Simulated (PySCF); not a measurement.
Intended: C₃H₆AuN (SMILES C[N+]#[C-]->[Au][CH3]), singlet, geometry from GFN2-xTB (such geometries of metal compounds can be far from the true shape) (core potentials on Au), DF-PBE/def2-SVP run with PySCF.

The PySCF input:
```python
from pyscf import gto, scf, dft

mol = gto.M(
    atom='''
Au    0.338123   -0.008914   -0.364234
C     1.547428    0.984706   -1.669999
H     2.527226    0.519347   -1.769159
H     1.739481    2.018106   -1.385095
H     1.137504    1.028773   -2.678100
C    -2.614778   -0.230712    2.818102
N    -1.679294   -0.443917    1.809980
C    -0.896463   -0.625982    0.967688
H    -2.484626    0.773689    3.225579
H    -2.472998   -0.967325    3.611082
H    -3.620357   -0.329005    2.405548
''',
    basis='def2-vp',
    ecp={'Au': 'def2-vp'},
    charge=0,
    spin=0,
    verbose=5,
)

mf = dft.RKS(mol)
mf.xc = 'pbe'
mf = mf.density_fit(auxbasis='def2-universal-jkfit')
mf.kernel()
```

Output, abridged:

```
Traceback (most recent call last):
  File "site-packages/pyscf/gto/basis/__init__.py", line 695, in load
  File "site-packages/basis_set_exchange/api.py", line 213, in get_basis
  File "site-packages/basis_set_exchange/api.py", line 84, in _get_basis_metadata
KeyError: 'Basis set def2-vp does not exist'

During handling of the above exception, another exception occurred:

Traceback (most recent call last):
  File "input.py", line 3, in <module>
  File "site-packages/pyscf/gto/mole.py", line 119, in M
  File "site-packages/pyscf/gto/mole.py", line 2563, in build
  File "site-packages/pyscf/gto/mole.py", line 458, in format_basis
  File "site-packages/pyscf/gto/mole.py", line 493, in converter
  File "site-packages/pyscf/gto/mole.py", line 486, in load
  File "site-packages/pyscf/gto/basis/__init__.py", line 698, in load
pyscf.lib.exceptions.BasisNotFoundError: def2-vp
```

### Question
Find the mistake and give the fix.

### Answer
The basis name is misspelt as def2-vp. The program stops before any SCF cycle: `pyscf.lib.exceptions.BasisNotFoundError: def2-vp`. Mend: type def2-SVP.
```diff
 ''',
-    basis='def2-vp',
-    ecp={'Au': 'def2-vp'},
+    basis='def2-svp',
+    ecp={'Au': 'def2-svp'},
     charge=0,
```
The mended run converges to -308.08675 Eh.
